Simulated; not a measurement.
Geometry (Å), basis def2-TZVPD:
```xyz
4

Si    -0.59362    -0.38979     0.13907
O     -1.38243    -0.10565     1.43834
Cl    -0.37003     1.32411    -1.21526
Cl     1.50945    -0.95339     0.42387
```

Output of a run of the program:

```
Functional definition: wB97M-V
integrals: 0.15 GiB planned
1028 factors; their error is unknown
integrals: 0.18 GiB planned
233 factors; integrals over basis functions are off by at most 3.7e-5 eV
mean field: 1.63 GiB planned
mean field evaluation 1: about -34970.6385 eV, gradient 3.0e1 eV
mean field evaluation 2: about -34964.0678 eV, gradient 5.3e1 eV
mean field evaluation 4: about -34974.3535 eV, gradient 1.6e0 eV
mean field evaluation 8: about -34974.3762 eV, gradient 6.3e-2 eV
mean field evaluation 16: about -34974.4142 eV, gradient 3.7e-4 eV
mean field -34974.41424929 eV, -1285.2860171519 hartree, gradient 6.2e-5 eV, S^2 0.752872; 0 other end points of the search recorded, 0 dependent functions left out
the calculation of the forces begins
reference -34974.41430645 eV, -1285.2860192526 hartree; 29, 28 occupied and 146, 147 virtual orbitals, 1028 factors
Total energy: -34974.41430645 eV, -1285.2860192526 hartree
Atom 0 at    -0.593621    -0.389789     0.139067 Å, force     0.129309     0.147160     0.056204 eV/Å
Atom 1 at    -1.382430    -0.105650     1.438341 Å, force     0.103826    -0.034120    -0.166459 eV/Å
Atom 2 at    -0.370028     1.324114    -1.215259 Å, force    -0.005265    -0.191394     0.152197 eV/Å
Atom 3 at     1.509447    -0.953394     0.423867 Å, force    -0.227871     0.078354    -0.041941 eV/Å
Dipole moment:     0.355210    -0.048996    -0.475373 e Å
```

Write an input that produces this run.

This is not unique; one that fits is 
Input:
```yaml
crystal:
  periodic: [false, false, false]
  atoms:
    - {symbol: Si, position_ang: [-0.59362054, -0.38978868, 0.13906678]}
    - {symbol: O, position_ang: [-1.38242956, -0.10565037, 1.43834126]}
    - {symbol: Cl, position_ang: [-0.37002785, 1.32411421, -1.21525879]}
    - {symbol: Cl, position_ang: [1.50944691, -0.95339394, 0.42386673]}
basis:
  gaussian:
    orbitals: def2-TZVPD
hamiltonian:
  xc: {name: wB97M-V}
total_charge: -1
magnetization: {spin_polarized: true, initial_magnetization: 1}
output: {forces: true}
```
